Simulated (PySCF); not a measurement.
Calculation: ωB97X-D3(BJ)/def2-TZVP // PBE0-D3(BJ)/def2-SVP (PySCF). Gas-phase values, no solvent. One relaxed conformer stands for a flexible species; it need not be the lowest. Delta-SCF ions had no search for a lower state. Excitations are Tamm–Dancoff values on a coarser integration grid. The basis has no diffuse functions, so Rydberg states are missing or too high.

Reference species (SMILES): `Bc1c(O)cc2cccccc1-2` (neutral, multiplicity 1).

```yaml
vertical ionisation energy (Delta-SCF): 7.76 eV
S1–T1 gap (TDA): 0.75 eV
```

Changed species: `Bc1c2-c(ccc2)ccc(c1)O`.

Question: Give the shifts of the vertical ionisation energy (Delta-SCF) and S1–T1 gap (TDA).

Answer: the vertical ionisation energy (Delta-SCF) decreases by 0.44 eV, to 7.32 eV; the S1–T1 gap (TDA) drops by 0.28 eV, to 0.47 eV.
